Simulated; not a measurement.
Someone proposes this structure and relaxes it. Hydrogen selenide (intended: SMILES [SeH2]), all coordinates scaled by 0.88.

```xyz
3

Se     0.0055     0.5886     0.0201
H     -0.9084    -0.2824    -0.0023
H      0.9030    -0.3062    -0.0178
```
Charge 0, spin multiplicity 1.

Q: Describe the outcome of relaxing it with frozen-core CCSD(T)/def2-TZVP, restricted as run.

A: After 6 energy evaluations the energy has fallen by 29.2 kcal/mol and the intended bonds are there. The end point (C2v): minimum.

Final geometry:
```xyz
3

Se     0.0085     0.6819     0.0233
H     -1.0541    -0.3282    -0.0027
H      1.0456    -0.3537    -0.0206
```

Bonds are judged by distance (1.2 times the sum of covalent radii, 1.32 for bridging hydrogen, 1.5 where pieces are held stiffly; atoms across a flat four-ring of two O, N, S or halogen bridges, and doubly bridged s-block atoms, are not joined).
